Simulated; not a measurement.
Relaxation of BH₆OPS₂Si (12 atoms, charge 0, multiplicity 1), to a largest force component of 0.015 eV/Å in at most 40 steps.

Theory: RKS r2SCAN-D4/STO-3G.

```xyz
12
Properties=species:S:1:pos:R:3
O -0.996 -0.115 2.235
B -0.899 -0.043 0.770
Si -1.244 -1.646 -0.284
S -0.322 1.566 -0.096
P 1.707 1.087 0.061
S 2.309 2.727 -1.216
H -1.966 0.170 2.386
H -2.557 -2.082 -0.071
H -0.989 -1.340 -1.652
H -0.277 -2.697 0.188
H 1.678 0.112 -0.971
H 3.634 2.206 -1.314
```

Q: Where does it end, and by what steps?

A: It did not converge within its limit. Limits of this set-up: minimal basis. After 39 steps the energy has fallen by 2.526 eV; H11 moved furthest, 2.69 Å.

```
step  energy less start (eV)  largest force component (eV/Å)  accepted
   0                  0.0000                           2.701       yes
   2                 -0.6323                           2.298       yes
   4                 -1.2871                           3.202       yes
   6                 -1.8657                           0.608       yes
   8                 -2.1374                           0.883       yes
  10                 -2.3048                           0.438       yes
  12                 -2.3800                           0.142       yes
  14                 -2.3912                           0.047       yes
  16                 -2.4004                           0.275       yes
  18                 -2.4215                           0.056       yes
  20                 -2.4274                           0.048       yes
  22                 -2.4359                           0.265       yes
  24                 -2.4530                           0.170       yes
  26                 -2.4631                           0.323       yes
  28                 -2.4762                           0.096       yes
  30                 -2.4848                           0.502        no
  32                 -2.4929                           0.193       yes
  34                 -2.4982                           0.417       yes
  36                 -2.5076                           0.432        no
  38                 -2.5211                           0.042       yes
  39                 -2.5264                           0.166       yes
```

```xyz
12
Properties=species:S:1:pos:R:3
O -1.879 0.023 1.872
B -1.025 0.067 0.792
Si -0.570 -1.701 0.037
S -0.465 1.658 0.209
P 0.845 1.088 -1.440
S 2.782 1.659 -0.699
H -2.066 0.974 2.195
H -1.201 -2.778 0.774
H -0.991 -1.827 -1.344
H 0.858 -1.951 0.061
H 0.670 2.349 -2.074
H 3.118 0.385 -0.348
```

Time of the run: 3.8 min on 1 thread of Arm Neoverse V2, on a shared host, peak memory 0.21 GiB.
